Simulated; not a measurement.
Total energies of [Cr(C6H5Me)2]+ (C14H16Cr⁺) from the program at r2SCAN-D4/def2-TZVP, gas phase (1 Eh = 27.2114 eV = 2625.5 kJ/mol). The reference geometry is relaxed at PBE-D4/def2-SVP.

```csv
state,geometry,energy (Eh)
charge 1 doublet,reference,-1587.32123
charge 2 triplet,reference,-1586.92452
charge 0 singlet,reference,-1587.50929
charge 1 quartet,relaxed at PBE-D4/def2-SVP,-1587.28454
```

Single mean-field runs in def2-TZVP are fitted with def2-universal-jkfit.

(1) Work out the vertical ionisation energy to the triplet.

(2) Work out the vertical electron affinity, to the singlet.

(3) Give the fundamental gap IE − EA, the Mulliken electronegativity (IE + EA)/2 and the hardness (IE − EA)/2.

(4) Which of the charge 1 states is lowest, and how far above it are the others?

(1) E(charge 2 triplet) − E(charge 1 doublet) = -1586.92452 − (-1587.32123) = 0.39671 Eh = 10.80 eV. For comparison, −ε of the highest occupied level of the spin that leaves is 8.69 eV at this level, 2.11 eV less.

(2) E(charge 1 doublet) − E(charge 0 singlet) = -1587.32123 − (-1587.50929) = 0.18806 Eh = 5.12 eV.

(3) From the values in Eh: IE − EA = 0.39671 − 0.18806 = 0.20865 Eh = 5.68 eV; (IE + EA)/2 = 7.96 eV; (IE − EA)/2 = 2.84 eV.

(4) The doublet. quartet: -1587.28454 − (-1587.32123) = 0.03669 Eh = 96.3 kJ/mol. A sextet, which d5 allows, wasn't run and may lie lower.

At r2SCAN-D4/def2-TZVP the charge 1 quartet is spin-contaminated (final ⟨S²⟩ up to 3.87, 3.75 for a pure state).

Cost: 4 timed runs behind this (r2SCAN-D4/def2-TZVP single point; inputs of 31 atoms) took 3.7 to 11 s of wall time each, on one NVIDIA H100 GPU, with 2 threads of AMD EPYC 7R13. Launch command: `dft run in.yaml --threads 2 --pin off --events-out ev --progress --plain --max-ram 22528MiB --backend cuda --devices 0, --max-vram 18GiB`. The hosts and some GPUs were shared with other jobs. The program was a development build.
